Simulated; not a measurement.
Reactions of `BCB(C)O`.

Isolated molecules relaxed with PBE0-D4/def2-TZVP; ΔE leaves out vibrations. CCSD(T)/CBS is the MP2 limit (def2-TZVPP, def2-QZVPP) plus CCSD(T) − MP2 in def2-TZVPP, frozen cores. This one scheme is used for every species. One conformer a species, not always the lowest. Close contacts that the SMILES don't draw, and that count in the energies: S···B 2.14 Å in `BCSBO`.

Order these by ΔE at CCSD(T)/CBS, lowest first. (Best estimate.)
A. `BCB(C)O` + `[SiH3][SiH2]Cl` → `B[SiH]([SiH3])Cl` + `CB(C)O`
B. `BCB(C)O` + `OCO[SiH3]` → `BOCO[SiH3]` + `CB(C)O`
C. `BCB(C)O` + CH₃NH₂ → `CNB(C)O` + `BC`
D. `BCB(C)O` + `OB(F)F` → `COB(F)F` + `BCBO`
E. `BCB(C)O` + `O[Si](O)(O)O` → `BO[Si](O)(O)O` + `CB(C)O`
F. `BCB(C)O` + `OBS` → `BCSBO` + `CBO`
G. `BCB(C)O` + `CBC` → `BCCBC` + `CBO`
H. `BCB(C)O` + CH₃NH₂ → `CB(O)CN` + `BC`

B (-130.8 kJ/mol), E (-111.9 kJ/mol), C (-91.4 kJ/mol), H (+21.0 kJ/mol), A (+31.7 kJ/mol), F (+44.1 kJ/mol), G (+75.0 kJ/mol), D (+105.1 kJ/mol).

Largest T1 diagnostic: 0.014, for `BCSBO`.

Wall times of runs on species here (5 to 15 atoms): PBE0-D4/def2-TZVPP single point (20 runs), 0.75 to 5 s each; PBE0-D4/def2-TZVP vibrational analysis (17 runs), 20 s to 4.1 min each. They ran on 2 to 4 threads of various Arm Neoverse and Intel Xeon processors (where recorded). Some hosts were shared, and the program was a development build.
